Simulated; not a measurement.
Molecular dynamics of H₇N₃Si

The input (input.yaml):

```yaml
crystal:
  periodic: [false, false, false]
  atoms:
    - { symbol: Si, position_ang: [-0.02024, -0.004221, -0.047045] }
    - { symbol: H, position_ang: [0.061904, -0.007737, 1.424053] }
    - { symbol: "N", position_ang: [1.651223, 0.149107, -0.483049] }
    - { symbol: H, position_ang: [2.248689, -0.502759, -0.039219] }
    - { symbol: H, position_ang: [1.847773, 0.070465, -1.510938] }
    - { symbol: "N", position_ang: [-0.754669, 1.383108, -0.707998] }
    - { symbol: H, position_ang: [-1.744419, 1.479978, -0.531181] }
    - { symbol: H, position_ang: [-0.305505, 2.277497, -0.744213] }
    - { symbol: "N", position_ang: [-0.932526, -1.343313, -0.670759] }
    - { symbol: H, position_ang: [-1.229306, -2.185245, -0.17395] }
    - { symbol: H, position_ang: [-1.293586, -1.316987, -1.619455] }
basis:
  gaussian: { orbitals: def2-SVP }
hamiltonian:
  xc: b3lyp
  dispersion: d4
md:
  timestep: 0.5
  n_steps: 150
  ensemble: nvt_langevin
  temperature: 1000.0
  initial_velocities: maxwell_boltzmann
  seed: 372147
  friction: 0.02
```

Launched with:

```bash
$ dft run input.yaml --threads 2 --pin off --max-ram 3072MiB --backend cpu --events-out ev --progress --plain --runs-dir out
```

It goes on from the last frame of an earlier run, with new velocities.

Output, in part (step lines, the closing report, with atoms numbered from 0):

```
md step     0: t =     0.00 fs  T =   909.1 K  F+E_penalty+E_count = -12458.81859290 eV  E_kin = 1.292600 eV  (24 SCF iters)
[... lines left out ...]
Total energy: -12458.09744960 eV, -457.8266368710 hartree
Atom 0 at     0.113237    -0.134488     0.041926 Å, force     1.288588     1.679246     0.944196 eV/Å
Atom 1 at    -0.153986    -0.142801     1.512904 Å, force    -0.522168     0.135384     0.053829 eV/Å
Atom 2 at     1.868912    -0.290002     0.064089 Å, force    -0.360907     3.327437     2.488178 eV/Å
Atom 3 at     2.574235     0.197876     0.713868 Å, force    -1.604625    -1.261747    -1.565183 eV/Å
Atom 4 at     2.189429    -1.004863    -0.501989 Å, force     1.424986    -1.566867    -1.504286 eV/Å
Atom 5 at    -0.636918     1.329901    -0.653007 Å, force     1.987537     0.116796     0.289168 eV/Å
Atom 6 at    -1.532857     1.349389    -1.078045 Å, force    -1.045970    -0.192865    -0.437131 eV/Å
Atom 7 at    -0.150525     2.238983    -0.856252 Å, force    -0.348352    -1.495216     0.385018 eV/Å
Atom 8 at    -0.195480    -1.638982    -0.715941 Å, force    -0.500870     0.416550    -0.885666 eV/Å
Atom 9 at     0.322959    -2.312237    -0.204834 Å, force     0.858012    -1.002677     0.585596 eV/Å
Atom 10 at    -1.110782    -2.022105    -0.780706 Å, force    -1.176231    -0.156040    -0.353721 eV/Å
Dipole moment:    -0.078107    -0.052997    -0.070044 e Å
```

The steps, from the saved trajectory:

```tsv
time (fs)	T (K)	potential energy less start (eV)
0.0	909	0.000
2.5	847	0.224
5.0	811	0.382
7.5	573	0.606
10.0	504	0.685
12.5	450	0.785
15.0	526	0.795
17.5	652	0.707
20.0	635	0.651
22.5	690	0.660
25.0	798	0.713
27.5	851	0.574
30.0	686	0.745
32.5	822	0.715
35.0	674	0.819
37.5	702	0.701
40.0	783	0.568
42.5	927	0.483
45.0	960	0.411
47.5	894	0.515
50.0	795	0.591
52.5	809	0.616
55.0	814	0.489
57.5	637	0.596
60.0	766	0.637
62.5	832	0.631
65.0	1116	0.569
67.5	919	0.748
70.0	845	0.821
72.5	949	0.613
75.0	900	0.721
```

All steps were run. The mean temperature of the second half is 14 % below the set value. A run of 0.075 ps of so small a system gives no equilibrium averages.

The same pairs are bonded in the first frame and the last. Pairs count as bonded within 1.25 times the sum of covalent radii (0.12 Å more for H–H).

Last frame:

```xyz
11
Properties=species:S:1:pos:R:3
Si 0.113 -0.135 0.042
H -0.154 -0.143 1.513
N 1.869 -0.290 0.064
H 2.574 0.198 0.714
H 2.189 -1.005 -0.502
N -0.637 1.330 -0.653
H -1.533 1.349 -1.078
H -0.150 2.239 -0.856
N -0.196 -1.639 -0.716
H 0.323 -2.312 -0.205
H -1.111 -2.022 -0.781
```

Time of the run: 3.7 min on 2 threads of Arm Neoverse V2, with other jobs on the host, peak memory 0.19 GiB.
